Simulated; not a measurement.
Reactions of B$_{2}$H$_{6}$OSi, SMILES `BO[SiH2]B`.

Calculated with an electronic-structure code (gas phase, PBE0-D4/def2-TZVP geometries, no zero-point term in ΔE). CCSD(T)/CBS adds triple-zeta CCSD(T) − MP2 to the extrapolated MP2 energy (def2 sets, frozen cores). This one scheme is used for every species. For As, Br outer-core shells are correlated without core-valence functions, which leaves a few kJ/mol of doubt a bond. Scalar relativity is left out up to krypton. One conformer a species, not always the lowest.

Task: Order these by ΔE at CCSD(T)/CBS, lowest first. (Best estimate.)
A. `BO[SiH2]B` + H₂O → `B[SiH2]O` + `BO`
B. `BO[SiH2]B` + NH₃ → `BO[SiH2]N` + BH₃
C. `BO[SiH2]B` + `CC(F)Cl` → `BCC(F)Cl` + `BO[SiH3]`
D. `BO[SiH2]B` + `FCCl` → `B[SiH2]C(F)Cl` + `BO`
E. `BO[SiH2]B` + HBr → `BO[SiH2]Br` + BH₃
F. `BO[SiH2]B` + `N[SiH2][SiH3]` → `BN[SiH2][SiH3]` + `BO[SiH3]`
G. `BO[SiH2]B` + `OC[AsH2]` → `B[AsH]CO` + `B[SiH2]O`

Result: F (-39.6 kcal/mol), E (-28.8 kcal/mol), B (-20.7 kcal/mol), C (-6.0 kcal/mol), A (+0.4 kcal/mol), D (+23.6 kcal/mol), G (+27.1 kcal/mol).

Largest T1 diagnostic: 0.014, for `BO`.

Wall-clock times of runs on species here (2 to 12 atoms): PBE0-D4/def2-TZVP relaxation (17 runs), 0.8 to 55 s each; PBE0-D4/def2-TZVP vibrational analysis (15 runs), 0.8 s to 2.2 min each. They ran on 2 to 4 threads of various AMD EPYC and Arm Neoverse processors (where recorded). Some hosts were shared, and the program was a development build.
